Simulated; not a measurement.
The gold ion Au3+, configuration [Kr] 4d10 4f14 5s1.5 5p6 5d8 6s0.5 (fractional occupations, a model configuration). Calculated with a radial shooting solver on a logarithmic mesh with Libxc functionals: scalar-relativistic Kohn-Sham, exchange-only r2SCAN, spin-polarised, spherical densities, finite nucleus; open shells are filled with parallel spins first (spin-orbit coupling, left out, can overturn this in heavy ions); meta-GGA in the generalised Kohn-Sham scheme; Fermi nuclear charge, rms radius 5.4371 fm.

Local quantities along the radius. ELF = 1/(1 + alpha^2) is the electron localisation function; alpha = (tau - tau_W)/tau_unif compares the Pauli kinetic energy density with that of the uniform gas (summed over spins); s = |grad rho|/(2 (3 pi^2)^(1/3) rho^(4/3)) is the reduced gradient; -r V(r) is the screened charge that the Kohn-Sham potential of spin up presents (atomic units); r v_xc is r times the local exchange-correlation potential of spin up (hartree bohr, multiplicative part alone). tau is taken from the large components.

r (bohr)     ELF    alpha       s  -r V(r)    r v_xc
0.0006365  1.000  0.02118   1.154    78.74   -0.1234
0.0008558  1.000  0.02211  0.9749    78.63   -0.1401
0.001151   0.999  0.02368  0.8390    78.48   -0.1632
0.001547   0.999  0.02621  0.7390    78.28   -0.1937
0.00208    0.999  0.03023  0.6689    78.01   -0.2326
0.002796   0.999  0.03674  0.6242    77.65   -0.2805
0.003759   0.998  0.04773  0.6022    77.16   -0.3379
0.005095   0.995  0.06819  0.6020    76.51   -0.4059
0.00685    0.989   0.1075  0.6240    75.67   -0.4799
0.00921    0.964   0.1924  0.6665    74.60   -0.5615
0.01238    0.867   0.3914  0.7169    73.22   -0.6396
0.01665    0.591   0.8314  0.7192    71.36   -0.6006
0.02238    0.347    1.371  0.5631    69.10   -0.6115
0.03009    0.410    1.200  0.3306    66.38   -0.7271
0.04046    0.662   0.7148  0.2908    63.16   -0.9680
0.05439    0.735   0.6010  0.3998    59.17    -1.082
0.07313    0.508   0.9839  0.4800    54.41    -1.042
0.09832    0.357    1.343  0.2938    48.99    -1.004
0.1322     0.633   0.7616  0.2301    43.38    -1.428
0.1792     0.672   0.6980  0.4333    36.90    -1.463
0.2409     0.294    1.550  0.4198    30.27    -1.220
0.3238     0.531   0.9407  0.1531    24.11    -1.601
0.4354     0.715   0.6310  0.3549    18.24    -1.780
0.5854     0.458    1.088  0.5867    13.22    -1.392
0.787      0.339    1.395  0.4482    9.687    -1.337
1.058      0.627   0.7706  0.4566    7.156    -1.459
1.423      0.569   0.8705  0.7299    5.362    -1.314
1.913      0.322    1.450   1.172    4.219   -0.9204
2.572      0.138    2.498   2.102    3.704   -0.6486
3.457      0.038    5.021   4.809    3.285   -0.2790
4.648      0.004    15.14   15.06    3.103   -0.1033
6.249      0.000    86.38   71.12    3.013  -0.01252

On this mesh the ELF has minima near r = 0.026, 0.098, 0.24, 0.68 bohr, which separate the shells, and maxima near 0.054 (0.73), 0.15 (0.72), 0.44 (0.72), 1.2 (0.64).

Self-consistent cycle (total energy in hartree, residual of the potential): 1: -18968.75202, 2e+01; 2: -18993.77085, 8e+00; 3: -19000.27621, 1e+00; 4: -19000.46398, 1e+00; 5: -19000.62193, 5e-02; 6: -19000.63443, 3e-02; 7: -19000.63460, 2e-02; 8: -19000.63468, 7e-04; 9: -19000.63468, 2e-05; 10: -19000.63468, 5e-06.

Time and hardware: the run behind this took 0.3 s on one thread of Arm Neoverse N1. The host was shared, so the time is rough.
